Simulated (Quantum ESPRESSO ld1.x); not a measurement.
All-electron atom: Am2+ in [Rn] 5f7. All-electron calculation, scalar-relativistic Kohn-Sham, BLYP, spin-unpolarised, spherical densities, point nucleus. Program: ld1.x of Quantum ESPRESSO 7.5.

Normalised radial functions P(r) = r R(r), r in bohr:

r               5s       5p       6s
0.0007103   0.1360   0.0036   0.0605
0.001103    0.1778   0.0073   0.0792
0.001712    0.2259   0.0145   0.1006
0.002659    0.2737   0.0289   0.1218
0.004128    0.3052   0.0566   0.1359
0.00641     0.2905   0.1074   0.1292
0.009953    0.1859   0.1927   0.0826
0.01545    -0.0405   0.3118  -0.0183
0.024      -0.3335   0.4164  -0.1487
0.03756    -0.4471   0.3607  -0.1984
0.05832    -0.0489  -0.0241  -0.0194
0.09055     0.5880  -0.5332   0.2622
0.1406      0.2747  -0.3230   0.1104
0.2183     -0.8379   0.6715  -0.3746
0.339      -0.1789   0.4407  -0.0002
0.5263      1.4446  -1.1223   0.5694
0.8172      1.0556  -1.2322  -0.3176
1.269       0.1877  -0.3452  -1.0313
1.97        0.0071  -0.0254  -0.5525
3.084       0.0000  -0.0003  -0.0905
4.788       0.0000  0.0000  -0.0037

5s: eigenvalue -366.60 eV, 4 radial nodes at r = 0.0145, 0.0602, 0.156, 0.354 bohr, <r> = 0.626 bohr, 90 % of the charge inside 0.882 bohr. 5p: eigenvalue -246.10 eV, 3 radial nodes at r = 0.0572, 0.163, 0.385 bohr, <r> = 0.707 bohr, 90 % of the charge inside 1.00 bohr. 6s: eigenvalue -64.366 eV, 5 radial nodes at r = 0.0145, 0.0600, 0.154, 0.339, 0.731 bohr, <r> = 1.38 bohr, 90 % of the charge inside 1.97 bohr.

Timing: the calculation behind this needed 0.92 s on one thread of Intel Xeon at 2.6 GHz. The host was shared with other jobs, which can slow a run.
